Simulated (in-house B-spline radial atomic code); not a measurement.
**B3LYP (VWN-RPA) excitations of Ra**

Method: B3LYP (VWN-RPA). Computed with a B-spline radial code for spherical atoms: linear response of the closed shell [Rn] 7s2 with the functional's adiabatic kernel; scalar-relativistic (spin-free one-electron X2C), finite nucleus, no spin-orbit coupling, no double excitations, S, P, D and F terms only; shells from n = 5 respond.

Spin-orbit coupling is strong here, so these LS terms don't match observed levels.

Command:
```bash
python run_td.py task.json out
```
Settings (radii: box in bohr, nucleus in fm):
```
Z                        88
electrons                88
configuration            [Rn] 7s2
hamiltonian              x2c
method                   b3lyp
box_radius               75
rms_radius               5.7211
intervals                76
```

Cost of the run: 3.4 s on 1 thread of Arm Neoverse N1 (shared host).

The lowest states, in the order of their Tamm-Dancoff energies; the method's threshold (minus the highest occupied level) is 3.644 eV. Labels give the largest channel, * marks a mixed state, and oscillator strengths are full-response dipole values. Measured ¹D terms are left out, since they can mix with doubly excited terms. Semilocal kernels can invert the small singlet-triplet splittings of Rydberg terms. Energies in eV:

| state | full response | Tamm-Dancoff | oscillator strength | measured (J-weighted term) |
| --- | --- | --- | --- | --- |
| 7s → 6d 3D | 1.554 | 1.603 | - | 1.769 |
| 7s → 7p 3P | 1.924 | 1.955 | - | 1.908 |
| 7s → 6d 1D | 2.152 | 2.181 | - | - |
| 7s → 7p 1P | ? | ? | ? | ? |
| 7s → 8s 3S | 3.110 | 3.111 | - | 3.317 |
| 7s → 8s 1S | 3.185 | 3.192 | - | - |
| 7s → 8p 3P | ? | ? | - | ? |

(1) Where does 7s → 7p 1P lie?

(2) Where does 7s → 8p 3P lie?

(3) How large is the singlet-triplet splitting of 7s → 6d (D terms) in Tamm-Dancoff?

(4) What polarisabilities and dispersion coefficient does the method give?

## Answers

(1) At 2.634 eV in full response, 2.724 eV in Tamm-Dancoff, oscillator strength 1.89; measured 2.568 eV.

(2) At 3.453 eV in full response, 3.454 eV in Tamm-Dancoff; measured 3.928 eV.

(3) 0.578 eV, from the unrounded values.

(4) Dipole 233.8 bohr³, quadrupole 7745 bohr⁵, C6 4559 hartree·bohr⁶ for two such species. Recommended dipole value: 246 ± 4 bohr³ (Schwerdtfeger and Nagle, table of static dipole polarizabilities (2023 update)), which includes relativity and correlation.
